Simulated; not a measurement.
The numbers below are computed, except where a source is named.
Ca2+, configuration [He] 2s2 2p5 3s2 3p6 4s1 (not the ground configuration). Code: a radial shooting solver on a logarithmic mesh with Libxc functionals. Model: non-relativistic Kohn-Sham, PBE, spin-polarised, spherical densities, point nucleus; open shells are filled with parallel spins first.

X-ray form factor f0, the Fourier transform of the density (f0(0) = 18):

sin(theta)/lambda (1/angstrom)  f0 (electrons)
0.05                                    17.590
0.1                                     16.537
0.15                                    15.193
0.2                                     13.809
0.25                                    12.486
0.3                                     11.257
0.4                                      9.187
0.5                                      7.725
0.6                                      6.784
0.8                                      5.695
1                                        4.859
1.25                                     3.837
1.5                                      2.963
2                                        1.894

Timing: the calculation behind this took 0.17 s (wall time) on one thread (processor not recorded).
